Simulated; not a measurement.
Am3+, configuration [Xe] 4f14 5d10 5f6 6s1 6p6 7s1 (not the ground configuration).

All-electron calculation, Dirac Kohn-Sham, SOGGA, spin-unpolarised, spherical densities, point nucleus; open shells fill j = l - 1/2 first. Program: a radial shooting solver on a logarithmic mesh with Libxc functionals.

Energy parts (hartree):
part                       energy
total                 -30509.4235
kinetic                38160.8202
electron-nucleus      -79387.3343
Hartree                11216.2872
exchange-correlation    -499.1966

Orbitals (lengths in bohr, moments of r in powers of bohr):
orbital  occ.  eigenvalue (hartree)      <r^2>
1s1/2       2             -4605.814  0.0002383
2s1/2       2             -871.7082   0.003493
2p1/2       2             -841.2053   0.002392
2p3/2       4             -675.9517   0.003554
3s1/2       2             -223.1698    0.02263
3p1/2       2             -209.3553    0.02028
3p3/2       4             -170.9539    0.02636
3d3/2       4             -149.4565    0.01970
3d5/2       6             -141.8146    0.02130
4s1/2       2             -58.79150     0.1043
4p1/2       2             -52.52029     0.1036
4p3/2       4             -42.34222     0.1304
4d3/2       4             -32.47378     0.1287
4d5/2       6             -30.62379     0.1371
4f5/2       6             -17.63012     0.1282
4f7/2       8             -17.13472     0.1322
5s1/2       2             -14.15038     0.4387
5p1/2       2             -11.65815     0.4733
5p3/2       4              -9.14966     0.5961
5d3/2       4              -5.51764     0.7397
5d5/2       6              -5.14329     0.7910
5f5/2       6              -1.28594      1.722
5f7/2       0              -1.23716      1.806
6s1/2       1              -3.01987      2.061
6p1/2       2              -2.26973      2.517
6p3/2       4              -1.83054      3.278
7s1/2       1              -0.90541      10.29

The highest occupied level is 7s1/2 at -24.637 eV. The configuration is held as typed, so some empty levels lie below it. Summed over all electrons, <r^2> = 57.27 bohr^2, which gives a Langevin (diamagnetic) susceptibility term of -45.4 x 10^-6 cm^3/mol.

The calculation behind this needed 0.2 s of wall time on one thread (processor not recorded).
